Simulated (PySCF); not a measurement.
## Dipole moment and polarisability of Cu(CO)(SMe)

Compound: Cu(CO)(SMe), C2H3CuOS (singlet state).
Structure used (PBE0-D3(BJ)/def2-SVP), in Å, numbered top down from 1:
```xyz
8
C2H3CuOS angstrom
Cu     0.4295   -0.9563    0.9644
C      0.4259   -1.0211    2.7877
O      0.4100   -1.0275    3.9188
S      0.4514   -0.9236   -1.1741
C     -0.2810    0.7064   -1.5645
H     -1.2997    0.8109   -1.1644
H     -0.3355    0.7897   -2.6595
H      0.3376    1.5359   -1.1921
```

Level: wB97X-D/def2-SVPD (PySCF), static field, nuclei fixed, core orbitals frozen in the response. The polarisability tensor in these axes (au):

```
x    57.44  -2.79   3.00
y    -2.79  62.73  -8.62
z     3.00  -8.62 109.93
```

Question: Diagonalise the tensor; give its mean and Δα, where Δα² is half the sum of the squared differences of the eigenvalues.

Answer: Principal values 56.23, 62.20 and 111.67 au; mean 76.70 au = 11.37 Å³ = 12.65 × 10⁻⁴⁰ C²·m²/J; Δα = 52.71 au (69 % of the mean).

Question: What is the dipole moment, and where does it point?

Answer: (-0.51, 0.96, 4.22) D, 4.36 D in size, pointing from the negative to the positive side. Measured along this direction, the outermost atoms are H7 at the negative end and O3 at the positive end.

Question: Molar refractivity from α?

Answer: Lorentz–Lorenz: R = (4π/3)N_A α = 2.5225 cm³/(mol·Å³) × 11.37 Å³ = 28.7 cm³/mol, in the limit of long wavelengths.

Question: Give the eigenvalues of the traceless quadrupole moment Θ = ½Σq(3rr − r²1), origin at the centre of nuclear charge.

Answer: -6.42, -1.19, 7.61 D·Å. The values depend on the origin, since the dipole doesn't vanish. The electronic extent ⟨r²⟩ about the same centre is 983 bohr², a root-mean-square distance of 2.01 Å for the 68 electrons.

Question: Directions of the eigenvectors, and the extent of the frame along each?

Answer: Largest value along (0.06, -0.18, 0.98), where the nuclei span 6.83 Å; middle along (-0.41, 0.89, 0.19), 2.26 Å; least along (0.91, 0.41, 0.02), 1.79 Å. The response follows the extents in order.

Question: How large is μ²/3kT at 350 K beside α?

Answer: In Gaussian units μ²/3kT = 130.98 Å³ against 11.37 Å³, a ratio of 11.52; the Debye molar polarisation (4π/3)N_A(α + μ²/3kT) is 359.1 cm³/mol, leaving out the vibrational part.

Question: Find the Langevin capture rate constant for NO+ (29.998 u) meeting this molecule (137.920 u), k = 2.342 × 10⁻⁹ cm³/s × √(α in Å³ / reduced mass in u).

Answer: The reduced mass is 24.64 u, so k = 1.59 × 10⁻⁹ cm³/s. The formula leaves out the permanent dipole, which adds to the capture rate.

Geometry: PBE0-D3(BJ)/def2-SVP; no solvent, vibrations or thermal averaging.

Timing: the TDDFT wB97X-D/def2-SVPD run behind this (8 atoms in its input) took 66 s of wall time on one thread of AMD EPYC, with a peak memory of 0.65 GiB. The host was shared with other jobs.
